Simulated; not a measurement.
Born–Oppenheimer molecular dynamics of ClH$_{5}$OSi$_{2}$ (9 atoms, charge 0, multiplicity 1). It goes on from the last frame of an earlier run, with new velocities.

Computed with an electronic-structure code, RKS r2SCAN-D4/def2-SVP.

```json
{
  "ensemble": "NVT, Nosé–Hoover chain",
  "time step": "2 fs",
  "steps asked": "40",
  "set temperature": "700 K",
  "thermostat": "time constant 100 fs, chain length 3 (defaults)",
  "seed": "725462"
}
```

Frames 4 fs apart, positions in Å, forces in eV/Å.

Velocities at 20 fs (Å/ps):

```
Si -3.98 -2.15 -0.99
Cl 0.40 0.47 0.85
H 6.26 -22.62 29.09
H 26.73 -5.33 11.28
O -4.27 2.87 -2.38
Si 3.24 0.46 -0.38
H 0.98 -2.77 -4.22
H 24.92 38.93 -15.54
H 15.40 -23.16 25.13
```

```xyz
9
Properties=species:S:1:pos:R:3:forces:R:3 time_fs=20 energy_less_start_eV=0.280 T=434
Si 0.217 -0.073 0.091 0.40 2.40 -0.68
Cl -0.442 0.633 2.014 0.37 -0.52 -0.95
H 1.761 -0.235 0.104 -1.13 0.02 0.11
H -0.214 1.093 -0.966 0.58 -1.37 1.28
O -0.553 -1.446 -0.325 -0.28 -0.16 0.12
Si -1.634 -2.442 0.504 0.11 1.24 -0.34
H -0.975 -2.752 1.732 0.30 -0.30 1.35
H -2.928 -1.701 0.748 0.21 -0.44 -0.22
H -1.613 -3.651 -0.268 -0.57 -0.87 -0.67
9
Properties=species:S:1:pos:R:3:forces:R:3 time_fs=24 energy_less_start_eV=0.118 T=572
Si 0.203 -0.076 0.087 1.21 0.49 1.57
Cl -0.440 0.633 2.016 0.21 -0.46 -0.97
H 1.698 -0.321 0.225 -0.62 0.06 -0.07
H -0.073 0.988 -0.843 -0.21 0.62 -0.60
O -0.571 -1.435 -0.334 -0.19 -0.43 -0.25
Si -1.620 -2.438 0.501 0.93 -0.58 0.28
H -0.955 -2.780 1.805 -0.34 0.16 0.05
H -2.822 -1.583 0.672 -0.40 -0.53 0.00
H -1.597 -3.785 -0.207 -0.58 0.66 -0.01
9
Properties=species:S:1:pos:R:3:forces:R:3 time_fs=28 energy_less_start_eV=0.297 T=404
Si 0.194 -0.076 0.090 -0.13 -0.17 2.16
Cl -0.436 0.632 2.013 0.00 -0.32 -0.88
H 1.559 -0.404 0.339 1.28 -0.23 0.03
H 0.040 0.981 -0.816 -0.37 1.27 -1.26
O -0.592 -1.429 -0.346 0.15 -0.28 -0.52
Si -1.602 -2.437 0.501 0.60 -1.20 1.12
H -0.980 -2.785 1.896 -0.55 0.42 -0.89
H -2.774 -1.544 0.596 -0.67 -0.51 0.19
H -1.667 -3.832 -0.155 -0.31 1.02 0.05
9
Properties=species:S:1:pos:R:3:forces:R:3 time_fs=32 energy_less_start_eV=0.251 T=455
Si 0.187 -0.076 0.105 0.89 1.59 0.00
Cl -0.433 0.630 2.006 -0.19 -0.17 -0.71
H 1.572 -0.511 0.450 0.04 0.23 -0.39
H 0.099 1.135 -0.950 -0.02 -1.47 1.11
O -0.610 -1.425 -0.363 0.51 0.14 -0.53
Si -1.581 -2.441 0.505 -1.23 0.60 0.72
H -1.081 -2.733 1.870 0.18 0.12 0.16
H -2.819 -1.586 0.548 -0.16 -0.60 0.26
H -1.785 -3.743 -0.105 -0.03 -0.45 -0.63
9
Properties=species:S:1:pos:R:3:forces:R:3 time_fs=36 energy_less_start_eV=0.283 T=429
Si 0.184 -0.069 0.121 1.80 0.33 -0.03
Cl -0.431 0.626 1.996 -0.33 -0.01 -0.42
H 1.602 -0.586 0.505 -0.82 0.60 -0.62
H 0.151 1.094 -0.939 -0.09 -1.12 0.93
O -0.624 -1.420 -0.384 0.50 0.44 -0.14
Si -1.566 -2.442 0.514 -2.32 0.62 -0.53
H -1.155 -2.661 1.870 0.69 -0.18 0.95
H -2.892 -1.715 0.538 0.14 -0.21 0.27
H -1.906 -3.705 -0.140 0.43 -0.47 -0.40
9
Properties=species:S:1:pos:R:3:forces:R:3 time_fs=40 energy_less_start_eV=0.384 T=334
Si 0.190 -0.060 0.137 0.68 -2.78 1.81
Cl -0.430 0.623 1.985 -0.45 0.17 -0.04
H 1.527 -0.577 0.472 0.44 0.13 -0.16
H 0.188 0.915 -0.816 -0.21 2.11 -1.93
O -0.634 -1.410 -0.407 0.08 0.40 0.49
Si -1.563 -2.440 0.520 -1.79 -0.77 0.02
H -1.136 -2.612 1.982 0.21 -0.09 -0.85
H -2.947 -1.875 0.570 0.06 0.31 0.24
H -1.961 -3.731 -0.232 0.99 0.51 0.43
9
Properties=species:S:1:pos:R:3:forces:R:3 time_fs=44 energy_less_start_eV=0.214 T=499
Si 0.200 -0.064 0.160 -0.23 -0.51 -1.38
Cl -0.431 0.620 1.973 -0.51 0.28 0.39
H 1.519 -0.549 0.414 1.21 -0.22 0.17
H 0.194 0.976 -0.910 -0.19 0.02 0.28
O -0.643 -1.397 -0.426 -0.28 0.32 1.09
Si -1.571 -2.442 0.526 -0.96 -0.29 -0.04
H -1.080 -2.577 1.984 0.07 -0.14 -0.98
H -2.993 -1.993 0.638 0.11 0.48 0.14
H -1.872 -3.693 -0.268 0.78 0.06 0.33
9
Properties=species:S:1:pos:R:3:forces:R:3 time_fs=48 energy_less_start_eV=0.274 T=467
Si 0.209 -0.072 0.178 1.39 0.16 -3.02
Cl -0.434 0.619 1.962 -0.52 0.31 0.73
H 1.662 -0.542 0.376 -0.79 0.33 -0.03
H 0.173 1.070 -0.992 -0.06 -1.25 1.59
O -0.654 -1.381 -0.434 -0.42 0.39 1.41
Si -1.583 -2.446 0.532 -0.56 0.88 -1.07
H -1.008 -2.564 1.854 0.50 -0.25 0.69
H -3.021 -2.042 0.728 0.28 0.28 -0.08
H -1.666 -3.653 -0.259 0.17 -0.85 -0.23
9
Properties=species:S:1:pos:R:3:forces:R:3 time_fs=52 energy_less_start_eV=0.083 T=649
Si 0.226 -0.079 0.179 1.23 -0.71 -1.81
Cl -0.439 0.618 1.955 -0.43 0.25 0.84
H 1.705 -0.493 0.336 -0.91 0.16 0.06
H 0.142 0.993 -0.853 -0.03 0.05 0.20
O -0.670 -1.360 -0.428 -0.59 0.26 1.34
Si -1.599 -2.445 0.532 1.13 -0.22 -1.16
H -0.868 -2.587 1.806 -0.02 -0.10 0.39
H -3.011 -2.048 0.807 0.09 0.07 -0.22
H -1.431 -3.718 -0.270 -0.47 0.24 0.36
9
Properties=species:S:1:pos:R:3:forces:R:3 time_fs=56 energy_less_start_eV=0.407 T=344
Si 0.249 -0.091 0.172 -0.83 -1.56 0.29
Cl -0.447 0.619 1.952 -0.26 0.09 0.77
H 1.633 -0.425 0.306 1.07 -0.53 0.25
H 0.102 0.950 -0.706 -0.20 2.07 -1.81
O -0.691 -1.337 -0.410 -0.63 0.00 0.95
Si -1.608 -2.446 0.526 3.01 -0.89 -0.05
H -0.734 -2.624 1.813 -0.96 0.16 -0.58
H -2.989 -2.041 0.855 -0.20 -0.03 -0.23
H -1.267 -3.756 -0.232 -1.00 0.69 0.41
9
Properties=species:S:1:pos:R:3:forces:R:3 time_fs=60 energy_less_start_eV=0.295 T=448
Si 0.269 -0.110 0.164 -1.00 2.02 -1.39
Cl -0.455 0.621 1.951 -0.03 -0.11 0.50
H 1.691 -0.426 0.309 0.28 -0.37 0.04
H 0.043 1.143 -0.771 0.45 -1.25 0.59
O -0.718 -1.314 -0.383 -0.29 -0.03 0.32
Si -1.602 -2.450 0.520 1.96 0.24 0.64
H -0.734 -2.640 1.749 -0.61 0.19 0.14
H -2.990 -2.039 0.867 0.03 -0.15 -0.30
H -1.248 -3.706 -0.141 -0.79 -0.54 -0.53
9
Properties=species:S:1:pos:R:3:forces:R:3 time_fs=64 energy_less_start_eV=0.318 T=452
Si 0.283 -0.118 0.149 0.22 2.31 -0.72
Cl -0.464 0.621 1.953 0.21 -0.23 0.18
H 1.791 -0.484 0.320 -1.25 0.03 -0.18
H 0.046 1.182 -0.772 0.57 -1.62 0.70
O -0.749 -1.291 -0.352 0.11 -0.06 -0.27
Si -1.585 -2.454 0.517 0.13 0.36 -0.01
H -0.818 -2.630 1.715 0.37 -0.03 1.33
H -2.989 -2.058 0.833 0.08 -0.10 -0.28
H -1.349 -3.730 -0.125 -0.44 -0.67 -0.74
```

Of the whole run (80 fs, mean temperature of the second half 479 K): The conserved energy stayed within 4.9 meV per atom of its start (net change 1.6 meV per atom), so there is no drift, though single steps change it by up to 46 meV in the whole system, a sign of fast motions only just resolved. The mean temperature of the second half is 32 % below the set value. A step of 2 fs is long for free X–H stretches (periods near 10 fs) and can bias their spread and the temperature. A run of 0.08 ps of so small a system gives no equilibrium averages.

The run took 2.2 min on 2 threads of Arm Neoverse V1, with other jobs on the host, peak memory 0.14 GiB.
